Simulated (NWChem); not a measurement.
```tsv
	SMILES	formula	geometry optimised at
A	[SiH2](CO)F	CH5FOSi	PBE0/def2-SVP
B	O[SiH2]CF	CH5FOSi	PBE0/def2-SVP
C	N#CC1=CCO1	C4H3NO	PBE0/def2-SVP
D	C(/C#C)=N\C=O	C4H3NO	PBE0/def2-SVP
```

### Question
Rank by dipole moment, lowest first, as NWChem gives it at B3LYP/def2-TZVP. Flexible species stand in one conformer each, which need not be the lowest.

### Answer
B (0.55 D), A (2.44 D), D (2.99 D), C (4.62 D)
